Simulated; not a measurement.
Geometry optimisation of OsCO octafluoroporphyrin (C₂₁H₄F₈N₄OOs).

```yaml
crystal:
  periodic: [false, false, false]
  atoms:
    - {symbol: F, position_ang: [-2.509500, 4.943300, -0.161600]}
    - {symbol: C, position_ang: [-1.551000, 4.034600, -0.146000]}
    - {symbol: C, position_ang: [-0.161500, 4.301600, -0.154600]}
    - {symbol: F, position_ang: [0.380500, 5.545400, -0.160500]}
    - {symbol: C, position_ang: [0.536300, 3.072400, -0.152900]}
    - {symbol: C, position_ang: [1.928200, 2.915800, -0.163500]}
    - {symbol: C, position_ang: [2.628200, 1.687600, -0.149000]}
    - {symbol: N, position_ang: [2.037800, 0.416000, -0.153300]}
    - {symbol: C, position_ang: [3.070200, -0.531700, -0.136900]}
    - {symbol: C, position_ang: [2.893900, -1.946500, -0.172500]}
    - {symbol: C, position_ang: [1.704900, -2.625700, -0.146700]}
    - {symbol: N, position_ang: [0.419900, -2.033800, -0.154600]}
    - {symbol: C, position_ang: [-0.541300, -3.071600, -0.168700]}
    - {symbol: C, position_ang: [-1.933400, -2.907900, -0.139400]}
    - {symbol: C, position_ang: [-2.634600, -1.707300, -0.163100]}
    - {symbol: N, position_ang: [-2.026200, -0.415100, -0.144200]}
    - {symbol: C, position_ang: [-3.099000, 0.550800, -0.147100]}
    - {symbol: C, position_ang: [-2.924500, 1.930700, -0.145300]}
    - {symbol: C, position_ang: [-1.695600, 2.637000, -0.133700]}
    - {symbol: N, position_ang: [-0.410000, 2.033100, -0.165100]}
    - {symbol: C, position_ang: [-4.287300, -0.160200, -0.159200]}
    - {symbol: F, position_ang: [-5.532600, 0.401700, -0.168100]}
    - {symbol: C, position_ang: [-4.031900, -1.550900, -0.145400]}
    - {symbol: F, position_ang: [-4.940500, -2.503100, -0.157500]}
    - {symbol: C, position_ang: [0.150800, -4.289000, -0.158200]}
    - {symbol: F, position_ang: [-0.398600, -5.544500, -0.139800]}
    - {symbol: C, position_ang: [1.530100, -4.012500, -0.160200]}
    - {symbol: F, position_ang: [2.504500, -4.939600, -0.158500]}
    - {symbol: C, position_ang: [4.286200, 0.156900, -0.166500]}
    - {symbol: F, position_ang: [5.533500, -0.383900, -0.165800]}
    - {symbol: C, position_ang: [4.030900, 1.519900, -0.155900]}
    - {symbol: F, position_ang: [4.932900, 2.516000, -0.157000]}
    - {symbol: H, position_ang: [2.523500, 3.806600, -0.164200]}
    - {symbol: H, position_ang: [3.805200, -2.543700, -0.160100]}
    - {symbol: H, position_ang: [-2.523800, -3.804500, -0.151000]}
    - {symbol: H, position_ang: [-3.788800, 2.531200, -0.162000]}
    - {symbol: Os, position_ang: [0.018700, -0.010500, 0.302200]}
    - {symbol: C, position_ang: [-0.009600, 0.003500, 2.092900]}
    - {symbol: O, position_ang: [0.009000, -0.001600, 3.252900]}
basis:
  gaussian: {orbitals: def2-SVP, fitting: {mean_field: def2-universal-jkfit}}
hamiltonian: {xc: r2scan, dispersion: d4}
scf: {lower_state_search: "off"}
output: {orbitals: {seedname: orbitals}}
relax: {f_tol: 0.03, max_steps: 70}
```

```sh
$ dft run in.yaml --threads 4 --pin off --events-out ev --progress --plain --max-ram 46080MiB --backend cuda --devices 0, --max-vram 37GiB
```

It prints (some lines left out):

```
Functional definition: r2SCAN
mean field -53989.48594101 eV, -1984.0770129442 hartree, gradient 6.8e-6 eV, S^2 0.000000; 0 other end points of the search recorded, 0 dependent functions left out
relax step   1: F+E_penalty+E_count = -53990.12878171 eV  Δ(F+E_penalty+E_count) = +0.000e0 eV  max|allowed force component| = 3.210e0 eV/Å  Δτ_max = 0.0000 Å  (25 SCF iters, accepted)
mean field -53990.61233925 eV, -1984.1184073161 hartree, gradient 2.1e-6 eV, S^2 0.000000; 0 other end points of the search recorded, 0 dependent functions left out
relax step   2: F+E_penalty+E_count = -53991.26436638 eV  Δ(F+E_penalty+E_count) = -1.136e0 eV  max|allowed force component| = 1.683e0 eV/Å  Δτ_max = 0.1948 Å  (29 SCF iters, accepted)
mean field -53990.62167976 eV, -1984.1187505735 hartree, gradient 2.0e-6 eV, S^2 0.000000; 0 other end points of the search recorded, 0 dependent functions left out
relax step   3: F+E_penalty+E_count = -53991.27712005 eV  Δ(F+E_penalty+E_count) = -1.275e-2 eV  max|allowed force component| = 1.190e0 eV/Å  Δτ_max = 0.2000 Å  (29 SCF iters, accepted)
mean field -53990.85742797 eV, -1984.1274141602 hartree, gradient 2.8e-6 eV, S^2 0.000000; 0 other end points of the search recorded, 0 dependent functions left out
relax step   4: F+E_penalty+E_count = -53991.51285337 eV  Δ(F+E_penalty+E_count) = -2.357e-1 eV  max|allowed force component| = 2.013e-1 eV/Å  Δτ_max = 0.1869 Å  (29 SCF iters, accepted)
mean field -53990.87117641 eV, -1984.1279194060 hartree, gradient 2.2e-6 eV, S^2 0.000000; 0 other end points of the search recorded, 0 dependent functions left out
relax step   5: F+E_penalty+E_count = -53991.52752989 eV  Δ(F+E_penalty+E_count) = -1.468e-2 eV  max|allowed force component| = 2.121e-1 eV/Å  Δτ_max = 0.0454 Å  (24 SCF iters, accepted)
mean field -53990.87266242 eV, -1984.1279740160 hartree, gradient 1.8e-6 eV, S^2 0.000000; 0 other end points of the search recorded, 0 dependent functions left out
relax step   6: F+E_penalty+E_count = -53991.52868664 eV  Δ(F+E_penalty+E_count) = -1.157e-3 eV  max|allowed force component| = 2.538e-2 eV/Å  Δτ_max = 0.0109 Å  (25 SCF iters, accepted)
Total energy: -53991.52870058 eV, -1984.1520829736 hartree
Atom 0 at    -2.529040     4.866140    -0.213803 Å, force     0.003197    -0.001446     0.000589 eV/Å
Atom 1 at    -1.512464     4.020392    -0.158634 Å, force     0.000566    -0.000522     0.000434 eV/Å
Atom 2 at    -0.173492     4.291539    -0.158056 Å, force    -0.000219     0.000031    -0.001465 eV/Å
Atom 3 at     0.433977     5.466152    -0.212854 Å, force    -0.002130    -0.002066     0.000502 eV/Å
Atom 4 at     0.520577     3.028480    -0.106148 Å, force     0.000985     0.002804    -0.002635 eV/Å
Atom 5 at     1.904398     2.874393    -0.107286 Å, force     0.001818     0.001372    -0.000503 eV/Å
Atom 6 at     2.584422     1.659333    -0.107765 Å, force     0.002403     0.002390    -0.001956 eV/Å
Atom 7 at     2.009471     0.407704    -0.079253 Å, force    -0.022374    -0.004479     0.005770 eV/Å
Atom 8 at     3.025863    -0.521831    -0.109100 Å, force     0.002947     0.000427    -0.000713 eV/Å
Atom 9 at     2.871762    -1.905650    -0.109013 Å, force     0.002106    -0.001023    -0.000303 eV/Å
Atom 10 at     1.656788    -2.585748    -0.106918 Å, force     0.002678    -0.003839    -0.000859 eV/Å
Atom 11 at     0.405186    -2.010858    -0.078440 Å, force    -0.003826     0.023269     0.006075 eV/Å
Atom 12 at    -0.524255    -3.027379    -0.105762 Å, force    -0.001009    -0.001816    -0.000686 eV/Å
Atom 13 at    -1.908066    -2.873199    -0.105608 Å, force    -0.001840    -0.003494    -0.000047 eV/Å
Atom 14 at    -2.588040    -1.658151    -0.104961 Å, force    -0.004125    -0.003594    -0.000249 eV/Å
Atom 15 at    -2.013075    -0.406581    -0.077603 Å, force     0.022555     0.005445     0.006018 eV/Å
Atom 16 at    -3.029553     0.522893    -0.104861 Å, force    -0.003308     0.000658    -0.000516 eV/Å
Atom 17 at    -2.875435     1.906695    -0.106116 Å, force    -0.003659     0.002630    -0.000869 eV/Å
Atom 18 at    -1.660458     2.586802    -0.106557 Å, force    -0.002225     0.003669     0.000114 eV/Å
Atom 19 at    -0.408804     2.011928    -0.078096 Å, force     0.003464    -0.021636     0.005989 eV/Å
Atom 20 at    -4.292727    -0.171101    -0.154636 Å, force    -0.001047     0.001206    -0.001101 eV/Å
Atom 21 at    -5.467432     0.436369    -0.207485 Å, force     0.002342    -0.001887    -0.000599 eV/Å
Atom 22 at    -4.021676    -1.510047    -0.154860 Å, force     0.000570    -0.000996    -0.001299 eV/Å
Atom 23 at    -4.867546    -2.526577    -0.208275 Å, force     0.000337     0.002106     0.000511 eV/Å
Atom 24 at     0.169756    -4.290472    -0.156881 Å, force     0.001202     0.000084    -0.001404 eV/Å
Atom 25 at    -0.437725    -5.465098    -0.210771 Å, force     0.001705     0.001222     0.000875 eV/Å
Atom 26 at     1.508746    -4.019358    -0.157419 Å, force    -0.001008    -0.000049    -0.000920 eV/Å
Atom 27 at     2.525317    -4.865145    -0.211562 Å, force    -0.002638     0.000529    -0.000606 eV/Å
Atom 28 at     4.288870     0.172154    -0.162646 Å, force     0.001269     0.000452     0.000165 eV/Å
Atom 29 at     5.463378    -0.435363    -0.219459 Å, force    -0.002418     0.002284     0.000679 eV/Å
Atom 30 at     4.017877     1.511166    -0.161628 Å, force     0.000372    -0.000851    -0.000524 eV/Å
Atom 31 at     4.863639     2.527673    -0.217345 Å, force    -0.000397    -0.002469     0.000494 eV/Å
Atom 32 at     2.508517     3.785093    -0.133661 Å, force    -0.001739    -0.002974     0.000375 eV/Å
Atom 33 at     3.782402    -2.509800    -0.136047 Å, force    -0.002196     0.001754     0.000652 eV/Å
Atom 34 at    -2.512337    -3.783848    -0.131020 Å, force     0.002459     0.003259     0.000486 eV/Å
Atom 35 at    -3.786194     2.510806    -0.132036 Å, force     0.003859    -0.002411     0.000750 eV/Å
Atom 36 at    -0.001686     0.000561     0.131165 Å, force    -0.001205    -0.000381    -0.004614 eV/Å
Atom 37 at    -0.002199     0.000290     1.927366 Å, force    -0.000789     0.000441    -0.025382 eV/Å
Atom 38 at    -0.003243     0.000142     3.093936 Å, force     0.001320    -0.000099     0.016773 eV/Å
Dipole moment:    -0.000019    -0.000048    -0.376735 e Å
Checks for a lower state left out: stability, starts, cluster_reference, orbital_swaps, neighbouring_geometries, increment
```

It took 33 s on 4 threads of AMD EPYC 7R13 on a shared host and a share (37 GiB) of an NVIDIA H100 80GB HBM3.

In the def2 sets Os takes a core potential; there is no spin–orbit coupling. Single mean-field runs in def2-SVP are fitted with def2-universal-jkfit. The restricted singlet is unstable towards broken spin symmetry in Hartree–Fock (as tested in another run); at r2SCAN-D4/def2-SVP this wasn't settled.
